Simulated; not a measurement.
Values are calculated unless marked as measured or tabulated.
All-electron atom: Pt4+ in [Kr] 4d10 4f14 5s2 5p(1/2: 1, 3/2: 4) 5d(3/2: 4, 5/2: 3) (not the ground configuration). Code: a radial shooting solver on a logarithmic mesh with Libxc functionals. Model: Dirac Kohn-Sham, PBE, spin-unpolarised, spherical densities, finite nucleus; Fermi nuclear charge, rms radius 5.427 fm.

Normalised radial functions P(r) = r R(r) (large component), r in bohr:

| r | 5d3/2 |
|---|---|
| 0.001731 | 0.0001 |
| 0.00229 | 0.0001 |
| 0.00303 | 0.0003 |
| 0.004042 | 0.0005 |
| 0.005348 | 0.0010 |
| 0.007075 | 0.0020 |
| 0.009437 | 0.0041 |
| 0.01249 | 0.0081 |
| 0.01652 | 0.0158 |
| 0.02204 | 0.0307 |
| 0.02916 | 0.0565 |
| 0.03858 | 0.0990 |
| 0.05145 | 0.1634 |
| 0.06808 | 0.2398 |
| 0.09007 | 0.3035 |
| 0.1201 | 0.3009 |
| 0.159 | 0.1723 |
| 0.2103 | -0.0875 |
| 0.2805 | -0.3739 |
| 0.3712 | -0.4617 |
| 0.4911 | -0.2214 |
| 0.655 | 0.2798 |
| 0.8667 | 0.7479 |
| 1.147 | 0.9524 |
| 1.529 | 0.8297 |
| 2.024 | 0.5274 |
| 2.677 | 0.2388 |
| 3.571 | 0.0677 |
| 4.725 | 0.0111 |

5d3/2: eigenvalue -55.035 eV, 2 radial nodes at r = 0.193, 0.563 bohr, <r> = 1.39 bohr, 90 % of the charge inside 2.08 bohr.

Cost: the run behind this took 0.21 s of wall time on one thread (processor not recorded).
